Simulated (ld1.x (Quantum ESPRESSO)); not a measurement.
**What one change does to a pseudopotential (Am, TM)**

Am (Z = 95), norm-conserving Troullier–Martins (Kleinman–Bylander form), made with ld1.x (Quantum ESPRESSO) 7.5 (PBE, scalar-relativistic). Core [Rn] 5f6, reference 6d1 7s2 7p0. Waves: 7p (bound, empty): rc 3.50 bohr; 6d (bound): rc 2.90 bohr; 7s (bound): rc 3.10 bohr. Local part: the s channel. Core correction: none.

All-electron outer shells of the reference configuration (PBE, scalar-relativistic, ld1.x):

```tsv
shell	level (eV)	outermost node (bohr)	outermost maximum (bohr)
6p	-25.33	0.83	1.50
5f	-5.99	0.41	0.95
7s	-4.45	1.64	3.31
6d	-2.10	1.00	2.27
7p	-1.12	2.09	4.81
```

Change: all radii scaled by about 1.39 (s 4.32, p 4.88, d 4.04 bohr).

Cutoffs: the cutoffs (Ry, on a coarse ladder) from which the occupation-weighted sum of valence levels, in a spherical-Bessel basis at the reference potential, stays within 10 and 1 mRy of its value at 400 Ry; they do not see the model core or the augmentation charge, which bear on the density cutoff. Errors are all-electron minus pseudo energies relative to the spin-unpolarised reference configuration.

How do hardness, ghosts and transferability respond?

Both files are so soft that the ladder of cutoffs tells neither apart; of the 7 tests that both files solve, the error grows in 3 and shrinks in 2 by more than 15 % and 0.3 meV (median size 25.5 → 30.5 meV); neither file shows a bound ghost.

| quantity | base | changed |
| --- | --- | --- |
| cutoff, loose | 10 Ry | 8 Ry |
| cutoff, tight | 12 Ry | 12 Ry |
| loose cutoff by channel (10 mRy a level) | d 10 Ry, s 6 Ry | d 8 Ry, s 6 Ry |
| bound ghosts | none | none |
| error for 6d1 7s1 7p0, meV [ΔE 7.03 eV] | -1.9 | -3.2 |
| error for 6d1 7s0 7p0, meV [ΔE 19.68 eV] | +147 | +84 |
| error for 6d1 7s1.5 7p0, meV [ΔE 2.85 eV] | -2.1 | -1.9 |
| error for 6d1 7s0 7p1, meV [ΔE 11.39 eV] | +45 | -30 |
| error for 6d2 7s1 7p0, meV [ΔE 2.41 eV] | +25 | +35 |
| error for 6d0 7s2 7p1, meV [ΔE 1.43 eV] | +91 | +87 |
| error for 6d1 7s1 7p1, meV [ΔE 3.46 eV] | +4.5 | -9.4 |

Of two timed runs behind this, the shorter needed 2.5 s of wall time and the longer 2.6 s, on one thread (processor not recorded).
